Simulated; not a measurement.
The same path of CH₉AlOSi₂ (14 atoms, charge 0, multiplicity 1) was run twice with different band settings. Lost on the way: Si2–H7. Made: O1–H7.

The calculation used an electronic-structure code, UKS PBE0-D4/STO-3G.

Relaxed end points:

```xyz
14
Properties=species:S:1:pos:R:3
O 0.388 1.201 1.362
Si -0.396 0.816 -0.139
Al -2.698 0.985 -0.111
C 0.206 -0.933 -0.481
Si 1.954 -1.242 0.109
H 0.258 2.207 1.448
H 0.209 1.653 -1.167
H -3.527 0.072 0.747
H -3.402 2.007 -0.960
H 0.157 -1.123 -1.558
H -0.455 -1.667 -0.011
H 2.436 -2.505 -0.400
H 2.015 -1.291 1.550
H 2.842 -0.206 -0.362
```

```xyz
14
Properties=species:S:1:pos:R:3
O -0.008 1.078 1.381
Si -0.293 1.198 -0.585
Al -2.582 0.924 -0.364
C 0.108 -0.701 -0.702
Si 1.878 -1.076 -0.241
H 0.264 2.000 1.695
H 0.865 0.564 1.490
H -3.335 1.220 0.916
H -3.489 0.561 -1.518
H -0.038 -1.002 -1.746
H -0.541 -1.359 -0.111
H 2.173 -2.476 -0.031
H 2.162 -0.423 1.033
H 2.823 -0.537 -1.188
```

Common settings: spring 5.0 eV/Å²; optimiser quadratic models (default); start path through a guess of the saddle point; force threshold 0.05 eV/Å; end points relaxed.

| run | movable images | climbing image | iteration limit |
| --- | --- | --- | --- |
| 1 | 9 | yes | 24 |
| 2 | 8 | no | 26 |

(1) What does each run give, and how far can it be trusted?

## Answers

(1) Run 1: converged after 18 iterations, highest image 3.397 eV above the first end. A structure lower than the first end lies on the path between it and the top, so the climb from that side starts below the end, which may itself be a saddle point or a shallow side well. Neighbouring images differ by up to 2.7 eV, so the band resolves the path poorly. A vibrational analysis at the climbing image gives one clearly imaginary mode, 1080i cm⁻¹: a first-order saddle point.
Run 2: converged after 20 iterations, highest image 2.872 eV above the first end. Beside the main top the profile has a ripple of under 15 meV (maxima at images 5, 8), which may be a very shallow well or noise. A structure lower than the first end lies on the path between it and the top, so the climb from that side starts below the end, which may itself be a saddle point or a shallow side well. Neighbouring images differ by up to 2.5 eV, so the band resolves the path poorly. No image climbed, so the highest image needn't sit at the top of the path.
The orbitals stay closed-shell, which can raise the energy where a bond breaks towards radicals; this wasn't checked here. Limits of this set-up: minimal basis.

Wall time of the runs: PBE0-D4/STO-3G relaxation (2 runs, 14 atoms), 1.9 to 2.1 min each; PBE0-D4/STO-3G vibrational analysis, 4.7 min; PBE0-D4/STO-3G path search (2 runs, 14 atoms), 15 min each. They ran on one thread of Arm Neoverse V1. Launch command: `dft run input.yaml --threads 1 --pin off --max-ram 2048MiB --backend cpu --events-out ev --progress --plain --runs-dir out`. The times give a sense of scale, and aren't a controlled comparison. The hosts were shared, and the program was a development build.
